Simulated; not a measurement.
The numbers below are computed, except where a source is named.
The fermium ion Fm2+ inside a hard spherical wall (all orbitals vanish at R), configuration held at [Rn] 5f12 and not refilled when levels cross. Code: a radial shooting solver on a logarithmic mesh with Libxc functionals. Model: scalar-relativistic Kohn-Sham, LDA (Slater exchange, VWN5 correlation), spin-polarised, spherical densities, point nucleus; open shells are filled with parallel spins first (spin-orbit coupling, left out, can overturn this in heavy ions). Eigenvalues in eV for spin up, with the zero of energy where the potential of the charges vanishes at infinity; a dash marks a level that is unbound or too diffuse for the functional's potential to be trusted. A positive occupied level is held by the wall or, in an anion where self-interaction has pushed it up, behind a barrier. The pressure on the wall is -dE/dV.

R (bohr)  E (hartree)  kinetic (hartree)    e(5d)    e(6s)    e(6p)    e(5f)  e(7s, empty)  e(6d, empty)  pressure (GPa)
free      -34716.1961          42651.594  -151.84  -75.762  -40.303  -20.463       -15.953       -13.378               0
10        -34716.1961          42651.594  -151.84  -75.762  -40.303  -20.463       -15.952       -13.377        < 0.0001
8         -34716.1961          42651.594  -151.84  -75.762  -40.303  -20.462       -15.936       -13.368        0.000499
7         -34716.1961          42651.595  -151.84  -75.758  -40.300  -20.459       -15.869       -13.334         0.00576
6         -34716.1956          42651.600  -151.81  -75.736  -40.281  -20.434       -15.575       -13.193          0.0733
5         -34716.1911          42651.643  -151.64  -75.596  -40.158  -20.278       -14.361       -12.623            1.10
3.5       -34716.0006          42653.105  -148.67  -73.201  -37.782  -17.535        -2.215        -6.835            94.3
2.5       -34713.5547          42667.053  -132.96  -60.383  -22.214   -2.729        52.001        19.623            2670
2         -34705.4508          42705.121  -106.38  -34.047   12.938   24.131        152.98        71.351           18400
1.5       -34664.3177          42872.480  -35.417   67.626   147.08   104.12        466.74        244.96          185000

Run times: 10 timed runs behind this took 0.34 to 0.44 s of wall time each (median 0.41 s), on one thread (processor not recorded).
